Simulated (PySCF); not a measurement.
Screening by computed properties: pick the candidate that meets the target.

Each SMILES stands for a single optimised conformer of the isolated species, non-relativistic unless stated; the electronic structure was computed with PySCF and density fitting.

The conformers computed, where there is a choice (atom-mapped SMILES and torsion angles):
- `[CH3:1][CH:2]([CH2:3][C:4]#[N:5])[CH2:6][C:7]#[N:8]`: C1–C2–C3–C4 61°, C1–C2–C6–C7 174°
- `[F:1]/[CH:2]=[C:3](/[F:4])[CH2:5][SiH3:6]`: C2–C3–C5–Si6 101°
- `[CH2:1]=[CH:2][C:3](=[O:4])[NH:5][Si@@H:6]([CH3:7])[NH2:8]`: C1–C2–C3–O4 -1°, C2–C3–N5–Si6 180°, C3–N5–Si6–C7 -178°, H–N8–Si6–N5 -172°, H–N8–Si6–N5 54°
- `[S:1]=[PH2:2][c:3]1[cH:4][cH:5][cH:6][cH:7][n:8]1`: S1–P2–C3–C4 0°
- `[CH:1]#[C:2][CH2:3][C:4](=[O:5])[SiH2:6][CH2:7][Cl:8]`: C2–C3–C4–O5 -140°, C3–C4–Si6–C7 163°, C4–Si6–C7–Cl8 180°

The conformers of `CO[C@@H]1C=NN([SiH3])C1` aren't listed.

Task: Wanted: HOMO energy below -9 eV (B3LYP/def2-SVPD) and dipole moment above 2.6 D (B3LYP/def2-SVPD), at GFN2-xTB geometries. Which candidate meets both?
A. `CC(CC#N)CC#N`
B. `[SiH3]C/C(=C\F)F`
C. `C=CC(=O)N[Si@@H](C)N`
D. `CC1=NN=C(C)C=C1`
E. `C/C(C#N)=C\F`

Result: A. Computed values:
| species | HOMO energy | dipole moment |
| --- | --- | --- |
| CC(CC#N)CC#N | -9.33 eV | 4.63 D |
| C/C(C#N)=C\F | -7.84 eV | 2.80 D |
| C=CC(=O)N[Si@@H](C)N | -7.09 eV | 2.49 D |
| [SiH3]C/C(=C\F)F | -6.89 eV | 0.79 D |
| CC1=NN=C(C)C=C1 | -6.13 eV | 3.93 D |

Task: Wanted: electronic spatial extent ⟨r²⟩ about the centre of nuclear charge between 300 bohr² and 700 bohr² (B3LYP/def2-SVPD) and static isotropic polarisability below 70 au (B3LYP/def2-SVPD), at GFN2-xTB geometries. Which candidate meets both?
A. `C/C(C#N)=C\F`
B. `[PH4+]`
C. `S=[PH2]c1ccccn1`
D. `C(/C(=C\F)F)[SiH3]`
E. `C#CCC(=O)[SiH2]CCl`
F. `Cc1ccc(C)nn1`
G. `CC(CC#N)CC#N`

Result: A. Computed values:
```csv
species,electronic spatial extent ⟨r²⟩ about the centre of nuclear charge,static isotropic polarisability
[PH4+],51 bohr²,19.9 au
C/C(C#N)=C\F,613 bohr²,54.0 au
C(/C(=C\F)F)[SiH3],846 bohr²,67.0 au
Cc1ccc(C)nn1,982 bohr²,83.8 au
CC(CC#N)CC#N,1036 bohr²,76.0 au
S=[PH2]c1ccccn1,1514 bohr²,109.9 au
C#CCC(=O)[SiH2]CCl,1943 bohr²,101.3 au
```

Task: Wanted: lowest singlet excitation between 5 eV and 5.6 eV (TDDFT B3LYP/def2-SVPD) and lowest triplet excitation (Tamm–Dancoff) below 3.7 eV (TDA B3LYP/def2-SVPD), at GFN2-xTB geometries. Which candidate meets both?
A. `CO[C@@H]1C=NN([SiH3])C1`
B. `F/C=C(/F)C[SiH3]`
C. `[Si@H](C)(N)NC(C=C)=O`
D. `C/C(C#N)=C\F`
E. `[PH4+]`
F. `c1(nnc(C)cc1)C`
G. `CC(CC#N)CC#N`

Result: A. Computed values:
```
                species  lowest singlet excitation  lowest triplet excitation (Tamm–Dancoff)
         c1(nnc(C)cc1)C                    3.36 eV                                   2.69 eV
  [Si@H](C)(N)NC(C=C)=O                    4.51 eV                                   3.97 eV
CO[C@@H]1C=NN([SiH3])C1                    5.19 eV                                   3.62 eV
       F/C=C(/F)C[SiH3]                    6.05 eV                                   4.27 eV
           C/C(C#N)=C\F                    6.30 eV                                   3.79 eV
           CC(CC#N)CC#N                    7.75 eV                                   6.52 eV
                 [PH4+]                   11.41 eV                                  10.18 eV
```

Task: Wanted: smallest rotational constant between 1.2 GHz and 1.6 GHz (GFN2-xTB) and HOMO–LUMO gap above 6 eV (B3LYP/def2-SVPD), at GFN2-xTB geometries. Which candidate meets both?
A. `C/C(C#N)=C\F`
B. `C=CC(=O)N[Si@@H](C)N`
C. `CC(CC#N)CC#N`
D. `Cc1ccc(C)nn1`
E. `C#CCC(=O)[SiH2]CCl`
F. `F/C=C(/F)C[SiH3]`

Result: F. Computed values:
```
             species  smallest rotational constant  HOMO–LUMO gap
  C#CCC(=O)[SiH2]CCl                     0.535 GHz        5.08 eV
C=CC(=O)N[Si@@H](C)N                     0.793 GHz        5.61 eV
        CC(CC#N)CC#N                     1.181 GHz        9.00 eV
        Cc1ccc(C)nn1                     1.238 GHz        4.65 eV
    F/C=C(/F)C[SiH3]                     1.373 GHz        6.79 eV
        C/C(C#N)=C\F                     1.803 GHz        6.25 eV
```

Timing: 9 timed runs behind this (TDDFT B3LYP/def2-SVPD; inputs of 5 to 18 atoms) needed 1 s to 1.7 min of wall time each (median 45 s), on one thread of various Arm Neoverse and Intel Xeon processors (where recorded). Some hosts were shared, so the times are rough.
